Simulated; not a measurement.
`CC1=CC(C)=[O+][Li-][O]1`. Total charge 0; spin multiplicity 1.

```csv
atom,x (Å),y (Å),z (Å)
C1,-0.244,-1.823,1.748
C2,0.174,-1.213,0.439
C3,-0.136,0.136,0.200
C4,0.183,0.853,-0.967
C5,-0.226,2.297,-1.055
O6,0.795,0.384,-1.966
Li7,1.300,-1.309,-1.916
O8,0.784,-1.975,-0.362
H9,-0.890,-2.682,1.550
H10,-0.766,-1.121,2.397
H11,0.642,-2.203,2.263
H12,-0.665,0.669,0.979
H13,-0.752,2.645,-0.167
H14,0.665,2.910,-1.211
H15,-0.864,2.433,-1.931
```

Question: List the harmonic frequencies (cm⁻¹, unscaled) at PBE0-D4/def2-TZVP. (Best estimate.)

Answer: the program gave: 84, 93, 117, 166, 209, 231, 351, 400, 468, 567, 580, 683, 686, 696, 789, 953, 955, 1028, 1039, 1039, 1052, 1222, 1292, 1380, 1385, 1453, 1464, 1465, 1472, 1529, 1563, 1662, 3057, 3057, 3125, 3125, 3158, 3158, 3220.

Question: Is this a minimum?

Answer: Yes, all 39 modes are real.

Question: Give the ideal-gas thermochemistry at 298.15 K and 1 bar (rigid rotor, harmonic oscillator; point group C2v, symmetry number 2).

Answer: Zero-point energy 298.9 kJ/mol; H(298) − E = 324.3 kJ/mol; entropy 373.5 J/(mol·K), of which translation 167.0, rotation 111.5, vibration 95.0; G(298) − E = 212.9 kJ/mol. Modes under 100 cm⁻¹ are hindered rotations or soft bends, so the harmonic entropy is rough.

Wall-clock times of runs on this molecule (15 atoms): PBE0-D4/def2-TZVP relaxation, 93 s; PBE0-D4/def2-TZVP vibrational analysis, 6.4 min. They ran on 4 threads of Arm Neoverse V2. The hosts were shared with other jobs. The program was a development build.
